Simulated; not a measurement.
Species: Ni. Configuration: [Ne] 3s2 3p5.75 3d8 4s2 4d0.25 (fractional occupations, a model configuration). All-electron calculation, Dirac Kohn-Sham, PBEsol, spin-unpolarised, spherical densities, point nucleus; open shells are shared between the two j in proportion to 2j + 1. Program: a radial shooting solver on a logarithmic mesh with Libxc functionals.

Spin-orbit splittings of the eigenvalues, e(l+1/2) - e(l-1/2), with zeta = 2 splitting/(2l+1) and mean radii in bohr:

shell  occ.  splitting (eV)  zeta (eV)  <r> j=l-1/2  <r> j=l+1/2
2p        6           17.47      11.64       0.2132       0.2164
3p     5.75           2.222      1.481       0.7700       0.7801
3d        8          0.2467    0.09866       0.9791       0.9859
4d     0.25      0.00001400  5.602e-06        23.23        23.24

The run behind this took 0.45 s of wall time on one thread of Arm Neoverse N1. The host was shared with other jobs.
